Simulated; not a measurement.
PBE against PBE0 for Al(Me)(OSi(OH)3), multiplicity 2. Each level is taken at its own relaxed geometries (where no basis is named, def2-SVP; DFT functionals carry a dispersion term only where D3 is named).

The structure compared is the lowest at PBE0 among those that both levels reach and that pass the checks made (modes over 15 cm⁻¹, clear bonding, no singlet with degenerate open orbitals and, where defined, T1 under 0.022 for singlets or 0.03 for open shells and <S²> within 0.1 of the pure value). Its geometry at PBE0:

```xyz
13

Al    -1.5111    -0.2681     0.9457
C     -1.1916    -0.6608     2.8516
H     -0.5929    -1.5844     2.9348
H     -2.1210    -0.7963     3.4239
H     -0.6097     0.1598     3.3050
O     -0.1225     0.1519     0.0166
Si     0.5389     0.3159    -1.4679
O      2.1515     0.6529    -1.3097
O     -0.0792     1.5492    -2.3733
O      0.2187    -1.0912    -2.2679
H      2.5812     0.2415    -0.5546
H      0.3890     2.3842    -2.2841
H      0.3486    -1.0541    -3.2198
```
Charge 0, spin multiplicity 2.

```csv
quantity,PBE,PBE0,PBE − PBE0
mean C–Al bond (Å),1.987,1.972,+0.015
mean C–H bond (Å),1.110,1.102,+0.008
mean O–Al bond (Å),1.741,1.723,+0.019
mean O–H bond (Å),0.973,0.961,+0.012
mean O–Si bond (Å),1.665,1.647,+0.018
highest mode (cm⁻¹),3770,3942,-172
harmonic zero-point energy (kcal/mol),50.53,52.38,-1.85
```

The ab initio and DFT runs are unrestricted. PBE started from a stationary point reached with GFN2-xTB; PBE0 started from a stationary point reached with GFN2-xTB. Only some starts were tried; other isomers or loose complexes may lie lower. Modes are matched by rank, not by symmetry. 

PBE0 is itself an approximate functional, so these are differences between two approximations. Differences are taken before rounding.
Like structures have the same bonds, angles within 12° and torsions within 30°; open shells and d-metal species must also agree within 0.045 Å and 12 % in the top mode, and such a diatomic may not be both longer by over 0.015 Å and stiffer by over 3 % at one level, to screen out the grossest mismatches of electronic state.
Bonds are judged by distance (1.2 times the sum of covalent radii, 1.32 for bridging hydrogen, 1.5 where pieces are held stiffly; atoms across a flat four-ring of two O, N, S or halogen bridges, and doubly bridged s-block atoms, are not joined).
